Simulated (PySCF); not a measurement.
## Correlation energy of Ac⁺ (actinium, charge +1)

[Rn] 6d1 7s1, high-spin 3D determinant (an excited configuration). Calculation: PySCF 2.14, in cc-pVDZ-X2C (9s8p6d4f1g, 100 functions); scalar relativity by spin-free X2C-1e. Frozen: [Kr] 4d10 4f14; 28 electrons correlated.

MP2 pair energies summed by pair of shells (mhartree):

```json
{"pair": "5d-5d", "energy": "-118.48", "share (%)": "25.2"}
{"pair": "5d-6p", "energy": "-110.19", "share (%)": "23.5"}
{"pair": "6p-6p", "energy": "-91.91", "share (%)": "19.6"}
{"pair": "6s-6p", "energy": "-26.61", "share (%)": "5.7"}
{"pair": "5d-6s", "energy": "-24.59", "share (%)": "5.2"}
{"pair": "6p-6d", "energy": "-21.03", "share (%)": "4.5"}
{"pair": "6p-7s", "energy": "-19.38", "share (%)": "4.1"}
{"pair": "5p-5d", "energy": "-17.58", "share (%)": "3.7"}
{"pair": "5p-6p", "energy": "-5.66", "share (%)": "1.2"}
{"pair": "5d-7s", "energy": "-5.57", "share (%)": "1.2"}
{"pair": "5p-5p", "energy": "-4.68", "share (%)": "1.0"}
{"pair": "6s-6s", "energy": "-4.55", "share (%)": "1.0"}
{"pair": "5d-6d", "energy": "-3.82", "share (%)": "0.8"}
{"pair": "6d-7s", "energy": "-3.50", "share (%)": "0.7"}
{"pair": "5p-6s", "energy": "-3.49", "share (%)": "0.7"}
{"pair": "5s-5d", "energy": "-2.77", "share (%)": "0.6"}
{"pair": "6s-6d", "energy": "-1.89", "share (%)": "0.4"}
{"pair": "5s-5p", "energy": "-1.34", "share (%)": "0.3"}
{"pair": "6s-7s", "energy": "-0.94", "share (%)": "0.2"}
{"pair": "5s-6p", "energy": "-0.50", "share (%)": "0.1"}
{"pair": "5p-6d", "energy": "-0.29", "share (%)": "0.1"}
{"pair": "5s-5s", "energy": "-0.26", "share (%)": "0.1"}
{"pair": "5s-6s", "energy": "-0.22", "share (%)": "0.0"}
{"pair": "5p-7s", "energy": "-0.19", "share (%)": "0.0"}
{"pair": "5s-6d", "energy": "-0.01", "share (%)": "0.0"}
{"pair": "5s-7s", "energy": "-0.01", "share (%)": "0.0"}
```

Total MP2 correlation energy: -469.46 mhartree.

Same-spin part -170.67 and opposite-spin part -298.79 mhartree; SCS-MP2 scales them by 1/3 and 6/5 to -415.44 mhartree.

This basis was not built for core-valence correlation, so the inner-shell part is incomplete.
